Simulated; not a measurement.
`C[O][Zn][O][SiH3]` + `[OH][Mg][Cl]` → `[SiH3][O][Mg][Cl]` + `C[O][Zn][OH]`  (ligand exchange at the Si–O bond)

Program: an electronic-structure code. Geometries: PBE0-D4/def2-TZVP. ΔE: electronic, gas phase. CBS: MP2 limit from def2 TZ/QZ plus the TZ coupled-cluster correction, frozen cores. Functionals use def2-TZVPP. B3LYP here is the variant with VWN-RPA as its local correlation; programs differ in this. For Mg outer-core shells are correlated without core-valence functions, which leaves a few kJ/mol of doubt a bond. Scalar relativity is left out up to krypton. Each species was taken in one conformer, which may not be the lowest.

```csv
level,ΔE (kJ/mol)
LDA (SPW92),-15.6
PBE0-D4,-13.1
r2SCANh-D4,-12.9
r2SCAN0-D4,-11.2
PBE0,-13.8
B3LYP,-13.8
r2SCANh,-13.1
HF/CBS(def2),-6.9
```

Task: What does CCSD(T)/CBS give? (Best estimate.)

Result: The calculation gave: -14.1 kJ/mol. The listed levels differ from it by -1.5, 1.0, 1.2, 2.9, 0.3, 0.3, 1.0, 7.2 kJ/mol.

Largest T1 diagnostic among the species: 0.017.

From PBE to PBE0 (25 % exact exchange), in def2-TZVPP and without D4, ΔE moves by +3.8 kJ/mol. At CCSD(T), def2-SVP lies +14.9 kJ/mol from the extrapolated value and def2-TZVPP +1.6 kJ/mol. In def2-TZVPP, CCSD(T) changes the Hartree–Fock value by −6.6 kJ/mol (the triples alone add −1.2 kJ/mol) and MP2 changes it by −6.0 kJ/mol.

CCSD(T)/CBS has its own doubt, a few kJ/mol and more with outer-core shells, so smaller differences from it don't rank the levels.

Wall-clock times of runs on species here (4 to 11 atoms): PBE0-D4/def2-TZVPP single point (4 runs), 0.65 to 5.5 s each on 2 to 4 threads, plus one NVIDIA H100 GPU for one of the runs; PBE0-D4/def2-TZVP vibrational analysis (4 runs), 8.5 s to 2.6 min each on 2 to 4 threads, plus one NVIDIA H100 GPU for one of the runs. They ran on AMD EPYC 7R13 or Arm Neoverse V1 (where recorded). Some hosts and some GPUs were shared with other jobs. The program was a development build.
